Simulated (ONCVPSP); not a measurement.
# Pseudopotential generation for Zr: ONCV, LDA (Perdew-Zunger), scalar-relativistic.

ONCVPSP 4.0.1 input, shortened (lines: element, Z, core and valence counts, functional; n l f; lmax; l rc ep ncon nbas qcut; lloc lpopt rc5 dvloc0; l nproj debl; icmod fcfact rcfact), LDA (Perdew-Zunger), scalar-relativistic:

```
  Zr 40.00    8    2        3      upf
    1    0    2.00
    2    0    2.00
    2    1    6.00
    3    0    2.00
    3    1    6.00
    3    2   10.00
    4    0    2.00
    4    1    6.00
    4    2    2.00
    5    0    2.00
    2
    0    2.60    0.00    5    9    2.20
    1    3.36    0.04    3    8    3.50
    2    3.10    0.00    4    9    4.70
    4    3    2.35    0.00
    0    2    1.60
    1    2    3.70
    2    1    1.30
    3    3.25    1.10
```

In the p channel the program set the typed energies aside and used 0.050, 3.750 Ha.

All-electron outer shells of the reference configuration (LDA (Perdew-Zunger), scalar-relativistic, ld1.x):

```csv
shell,level (eV),outermost node (bohr),outermost maximum (bohr)
4p,-32.50,0.56,1.17
5s,-4.60,1.47,3.11
4d,-3.74,0.58,1.61
```

Results:

| Property | Result |
| --- | --- |
| Cutoffs needed | 18 Ha and 32 Ha (the cutoffs (Ha) at which the residual kinetic energy of the hardest occupied pseudo-wave falls to 1 and 0.1 mHa per electron) |
| Ghost test | no bound ghost flagged; GHOST(+) flagged for s at 40.1 eV, p at 111.0 eV, s at 172.2 eV |
| Largest excitation error | +198 meV (all-electron minus pseudo) for 4d1 5s0, out of 4 test configurations |
| rms error of d²Exc/dni dnj | 13.75 mHa without and 9.24 mHa with the model core |

Generation and tests took about 4.2 s on one core of a shared server CPU.
